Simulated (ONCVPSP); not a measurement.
Plane-wave convergence, ONCV potential for W

- Element: W
- Generator: ONCVPSP 4.0.1
- Type: optimised norm-conserving Vanderbilt (ONCV)
- Functional: LDA (Perdew-Zunger)
- Relativity: fully relativistic
- Frozen core: [Kr] 4d10 4f14 5s2
- Valence charge: 12
- Reference configuration: 5p6 5d4 6s2
- Partial waves: 6s: rc 2.65 bohr, ncon 4, nbas 8, qcut 2.3 1/bohr, 2 projectors, debl 3 Ha; 5p: rc 1.75 bohr, ncon 3, nbas 6, qcut 9.7 1/bohr, 1 projector; 5d: rc 2.45 bohr, ncon 4, nbas 9, qcut 7 1/bohr, 1 projector; f scattering state at 0.12 Ha: rc 2.20 bohr, ncon 5, nbas 8, qcut 5.8 1/bohr, 2 projectors, debl 3.7 Ha
- Local potential: polynomial inside 1.40 bohr (lpopt 5, dvloc0 -1 Ha)
- Core correction: none

Open shells are filled in proportion to 2j + 1.

Problem. For each optimised wave give the share of its norm inside rc, the residual kinetic energy above qcut (Ha) and the cutoffs (Ha) for errors of 10, 1, 0.1 and 0.01 mHa per electron.

Solution.

```csv
wave,norm inside rc,residual KE,10 mHa,1 mHa,0.1 mHa,0.01 mHa
6s,0.366,2.9e-03,1.9,5.1,20.9,25.3
s projector 2,0.133,3.4e-01,14.2,29.9,34.3,42.6
5p j=3/2,0.858,7.3e-08,16.4,24.1,29.3,33.2
5p j=1/2,0.910,6.5e-08,9.9,22.6,28.6,32.9
5d j=5/2,0.710,7.3e-09,10.3,13.7,16.6,19.0
5d j=3/2,0.746,1.0e-08,10.8,14.1,17.0,19.4
f projector 1 j=7/2,0.000,1.3e-06,0.3,0.9,3.9,11.8
f projector 2 j=7/2,0.203,1.3e-01,58.0,68.3,74.9,90.7
f projector 1 j=5/2,0.000,1.0e-06,0.3,0.9,3.7,11.2
f projector 2 j=5/2,0.204,1.0e-01,55.9,67.4,74.0,88.6
```

The occupied waves need 24 Ha and 29 Ha for 1 and 0.1 mHa. Rows with under 1 % of the norm inside rc give no meaningful cutoff. The cutoffs count occupied waves only; projector 2 of the f channel, the hardest unoccupied one, needs 68 Ha at the loose tolerance. Note: ghosts flagged at negative energy: s at -57.7 eV; GHOST(+) flagged for s at 111.4 eV. A true bound ghost makes a file unfit for plane-wave use.

The ONCVPSP run behind this needed 6.5 s on one thread (processor not recorded).
